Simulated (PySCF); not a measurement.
C2H4N2Si2.
Numbering: `[N:1]#[C:2][SiH2:3][SiH2:4][C:5]#[N:6]` (hydrogens: H7, H8 on Si3; H9, H10 on Si4)

Cartesian coordinates in Å at the PBE0-D3(BJ)/def2-SVP level; atoms count from 1:
```
atom  x, y, z in Å
N1    -2.3943    2.0167   -0.5251
C2    -1.9100    0.9652   -0.4539
Si3   -1.0916   -0.6911   -0.2920
Si4    0.9057   -0.3232    0.8843
C5     1.9621    0.7472   -0.1999
N6     2.6012    1.4088   -0.9063
H7    -2.0129   -1.5808    0.4684
H8    -0.8330   -1.2229   -1.6575
H9     1.6430   -1.5955    1.1208
H10    0.6595    0.4036    2.1592
```

Computed at PBE0/pcSseg-1 (PySCF, non-relativistic), with Q(14N) = 0.02044 b: N1, 14N (I = 1): χzz = -5.465 MHz, η = 0.016.

(1) Where would the pure quadrupole (NQR) lines of 14N at N1 fall for the rigid, isolated species?

Answers

(1) From ν± = (3/4)|χ|(1 ± η/3) and ν0 = |χ|η/2: ν+ 4.120 MHz, ν− 4.077 MHz, ν0 0.043 MHz (cyano nitrogen).

In a crystal, neighbours and librations shift these lines. With a basis this small, the couplings can be 20 % off.

One conformer stands for the species.

The PBE0/pcSseg-1 NMR shielding run behind this (10 atoms in its input) took 19 s (wall time) on one thread (processor not recorded).
